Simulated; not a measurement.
Reactions of `[SeH][SiH]1BC1`.

Gas-phase electronic energies from the program, PBE0-D4/def2-TZVP geometries. CBS: MP2 limit from def2 TZ/QZ plus the TZ coupled-cluster correction, frozen cores. This one scheme is used for every species. Functionals use def2-TZVPP. B3LYP here is the variant with VWN-RPA as its local correlation; programs differ in this. Elements past krypton have def2 core potentials. For Br, Hf, I, Se, Ti outer-core shells are correlated without core-valence functions, which leaves a few kJ/mol of doubt a bond. Scalar relativity is left out up to krypton. Each species was taken in one conformer, which may not be the lowest.

```
                                                                                                   reaction  B3LYP-D4 (kJ/mol)  MP2/CBS(def2) (kJ/mol)  ωB97X-V (kJ/mol)  PBE0-D4 (kJ/mol)
                                         `[SeH][SiH]1BC1` + `[SiH3]BCl` → `[SiH3]B(Cl)[SeH]` + `B1C[SiH2]1`                -12                     -15               -13               -14
                  `[SeH][SiH]1BC1` + `[OH][Ti]([F])([Cl])[Cl]` → `Cl[SiH]1BC1` + `[OH][Ti]([F])([Cl])[SeH]`                 18                      12                19                20
`[SeH][SiH]1BC1` + `C[N](C)[Hf]([I])([N](C)C)[N](C)C` → `I[SiH]1BC1` + `C[N](C)[Hf]([SeH])([N](C)C)[N](C)C`                 39                      42                41                39
                                           `[SeH][SiH]1BC1` + `NC[SiH3]` → `NC([SiH3])[SeH]` + `B1C[SiH2]1`                114                     119               113               119
                                        `[SeH][SiH]1BC1` + `OC(F)[SiH3]` → `[SiH3][SiH]1BC1` + `OC(F)[SeH]`                 73                      83                69                65
                                                      `[SeH][SiH]1BC1` + `CSCO` → `CSC[SeH]` + `O[SiH]1BC1`                -40                     -49               -40               -31
                                                `[SeH][SiH]1BC1` + `BrC1BO1` → `Br[SiH]1BC1` + `[SeH]C1BO1`                -39                     -43               -41               -38
                            `[SeH][SiH]1BC1` + `[NH]1[AlH][SiH2]1` → `[SeH][SiH]1[NH][AlH]1` + `B1C[SiH2]1`                 -4                      -5                -6                -5
                                                `[SeH][SiH]1BC1` + `CC(=N)F` → `F[SiH]1BC1` + `CC(=N)[SeH]`                -51                     -61               -46               -38
                                    `[SeH][SiH]1BC1` + `N[SiH2]C(=O)O` → `N[SiH2]C(=O)[SeH]` + `O[SiH]1BC1`                 13                      14                25                27
```

Task: Give the CCSD(T)/CBS values in the same order. (Best estimate.)

Result: the program gave: -14, 16, 40, 115, 75, -43, -41, -5, -56, 15 kJ/mol.

Largest T1 diagnostic: 0.024, for `[OH][Ti]([F])([Cl])[Cl]`.

Wall-clock times of runs on species here (6 to 30 atoms): PBE0-D4/def2-TZVPP single point (28 runs), 1.9 to 12 s each on 2 to 11 threads, plus one NVIDIA H100 GPU for 2 of the runs; B3LYP-D4/def2-TZVPP single point (28 runs), 2.5 to 14 s each on 2 to 11 threads, plus one NVIDIA H100 GPU for 2 of the runs; wB97X-V/def2-TZVPP single point (28 runs), 3.4 to 28 s each on 2 to 11 threads, plus one NVIDIA H100 GPU for 2 of the runs; PBE0-D4/def2-TZVP relaxation (28 runs), 15 s to 2 min each on 2 to 11 threads, plus one NVIDIA H100 GPU for 3 of the runs; PBE0-D4/def2-TZVP vibrational analysis (20 runs), 48 s to 5.5 min each on 2 to 4 threads; CCSD(T)/def2-TZVPP single point (28 runs), 2.2 s to 6.4 min each on 2 to 11 threads, plus one NVIDIA H100 GPU for 4 of the runs. They ran on various AMD EPYC, Arm Neoverse and Intel Xeon processors (where recorded). Some hosts and some GPUs were shared, so the times are rough. The program was a development build.
